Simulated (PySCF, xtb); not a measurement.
C2H8GeO, SMILES [CH3][GeH]([CH3])[OH].

GFN2-xTB (xtb) at its own geometry gives an orbital gap of 8.37 eV and a dipole moment of 2.52 D.

The structure is a stationary point at PBE0-D3(BJ)/def2-SVP. This is a generated structure with no PubChem entry under its InChIKey; it may be hypothetical. The values are those of a single conformer.

What does PySCF with PBE/def2-TZVP give? (Estimate from the structure and the level; the computed values follow.)

gap 6.22 eV (levels -6.38 and -0.16 eV), dipole 2.07 D.
